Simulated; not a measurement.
A search over several starts for the lowest SCF solution of GeC3 at the given spin, in a small basis.

```yaml
crystal:
  periodic: [false, false, false]
  atoms:
    - {symbol: Ge, position_ang: [-1.093207, 1.109958, -0.353800]}
    - {symbol: C, position_ang: [0.945271, -0.792007, 0.104941]}
    - {symbol: C, position_ang: [-0.358204, -0.738915, -0.359622]}
    - {symbol: C, position_ang: [0.506141, 0.420964, 0.608481]}
basis:
  gaussian: {orbitals: def2-SVP, initial_orbitals: start.molden}
magnetization: {spin_polarized: true, initial_magnetization: 4}
hamiltonian: {xc: pbe0, dispersion: d4}
output: {orbitals: {seedname: orbitals}}
```

The file start.molden holds the orbitals of an earlier run on this structure, at another level or in another basis.

```sh
$ dft run in.yaml --threads 4 --pin off --events-out ev --progress --plain --max-ram 3916MiB
```

Output, abridged:

```
Functional definition: PBE0
757 factors; integrals over basis functions are off by at most 1.3e-3 eV
mean field evaluation 1: about -59597.9684 eV, gradient 5.5e0 eV
mean field evaluation 2: about -59598.1035 eV, gradient 1.4e-1 eV
mean field evaluation 4: about -59598.2144 eV, gradient 2.4e-3 eV
mean field evaluation 8: about -59589.0988 eV, gradient 3.6e1 eV
mean field evaluation 16: about -59598.2137 eV, gradient 2.5e-1 eV
mean field evaluation 32: about -59598.2144 eV, gradient 4.1e-5 eV
mean field -59598.21439243 eV, -2190.1939818011 hartree, gradient 3.1e-5 eV, S^2 6.028855; 4 other end points of the search recorded, 0 dependent functions left out
reference -59598.21441058 eV, -2190.1939824682 hartree; 27, 23 occupied and 47, 51 virtual orbitals, 757 factors
Total energy: -59598.30649619 eV, -2190.1973665518 hartree
```

Hardware: 4 threads of Arm Neoverse V1 on a shared host. Wall time 2 s.

At PBE0-D4/def2-TZVP a singlet of charge 0 lies 3.85 eV below the quintet, each at its own geometry. The structure comes from a short search, and lower isomers may exist.
